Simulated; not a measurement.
CH6OS2Si (`CS[SiH](O)S`) at its PBE0-D4/def2-TZVP geometry, where that method's forces vanish. Charge 0, multiplicity 1.

```json
{"atom": "C1", "x (Å)": "1.0210", "y (Å)": "0.8883", "z (Å)": "1.4423"}
{"atom": "S2", "x (Å)": "0.1416", "y (Å)": "1.2861", "z (Å)": "-0.0995"}
{"atom": "Si3", "x (Å)": "-0.6081", "y (Å)": "-0.6405", "z (Å)": "-0.5651"}
{"atom": "O4", "x (Å)": "0.5107", "y (Å)": "-1.7209", "z (Å)": "-1.0840"}
{"atom": "S5", "x (Å)": "-2.0368", "y (Å)": "-0.3598", "z (Å)": "-2.1239"}
{"atom": "H6", "x (Å)": "1.8669", "y (Å)": "0.2298", "z (Å)": "1.2508"}
{"atom": "H7", "x (Å)": "1.3875", "y (Å)": "1.8314", "z (Å)": "1.8459"}
{"atom": "H8", "x (Å)": "0.3480", "y (Å)": "0.4303", "z (Å)": "2.1667"}
{"atom": "H9", "x (Å)": "-1.1524", "y (Å)": "-1.2652", "z (Å)": "0.6608"}
{"atom": "H10", "x (Å)": "1.0074", "y (Å)": "-1.4832", "z (Å)": "-1.8703"}
{"atom": "H11", "x (Å)": "-2.4859", "y (Å)": "0.8037", "z (Å)": "-1.6237"}
```

(1) For each bond, give half the difference of the two atoms' forces along it (eV/Å; positive pushes the atoms apart) under PBE-D4, r2SCAN-D4, B3LYP-D4, ωB97M-V in def2-TZVPP. (Estimate.)

Results:

(1) The calculation gave: 
```
  bond  length (Å)  PBE-D4  r2SCAN-D4  B3LYP-D4  ωB97M-V
 C1–S2       1.819    0.16       0.19      0.28     0.14
 C1–H6       1.089    0.10      -0.04     -0.08    -0.07
 C1–H7       1.089    0.10      -0.05     -0.10    -0.07
 C1–H8       1.090    0.10      -0.05     -0.08    -0.07
S2–Si3       2.119    0.03       0.01      0.10     0.00
Si3–O4       1.640    0.35       0.05      0.11     0.12
Si3–S5       2.133    0.08       0.04      0.13     0.04
Si3–H9       1.480    0.05      -0.03     -0.18    -0.20
O4–H10       0.960    0.34       0.02     -0.03    -0.06
S5–H11       1.344    0.24       0.00     -0.03    -0.09
```

B3LYP here is the variant with VWN-RPA as its local correlation; programs differ in this.

Computed with an electronic-structure code.

Wall-clock times of runs on this molecule (11 atoms): PBE-D4/def2-TZVPP single point, 3.1 s; PBE0-D4/def2-TZVPP single point, 4.1 s; B3LYP-D4/def2-TZVPP single point, 6 s; r2SCAN-D4/def2-TZVPP single point, 6.5 s; wB97M-V/def2-TZVPP single point, 14 s; PBE0-D4/def2-TZVP relaxation, 51 s. They ran on 4 threads of Arm Neoverse V1. The hosts were shared, so the times are rough. The program was a development build.
